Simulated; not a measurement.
Task: Method: scalar-relativistic Kohn-Sham, LDA (Slater exchange, VWN5 correlation), spin-polarised, spherical densities, finite nucleus; open shells are filled with parallel spins first (spin-orbit coupling, left out, can overturn this in heavy ions); Fermi nuclear charge, rms radius of each element as measured or else 0.836 A^(1/3) + 0.57 fm; computed with a radial shooting solver on a logarithmic mesh with Libxc functionals. Response by self-consistent Sternheimer equations with the Hartree and adiabatic LDA kernel, the relativistic mass of each level held fixed and spin-orbit coupling left out. For heavy and open-shell atoms this level of theory can miss by tens of per cent. Rank Zr, Nb, Pb+, Mg, Pb, Th, Hs2+, Li+ (NIST ground configurations) by static dipole polarisability, largest first.

Result: Th 142.9, Zr 111.5, Nb 88.00, Mg 70.99, Pb 66.72, Pb+ 26.50, Hs2+ 17.73, Li+ 0.2149 bohr^3.

Timing: 8 timed runs behind this needed 0.18 to 6.3 s of wall time each (median 2.8 s), on one thread (processor not recorded).
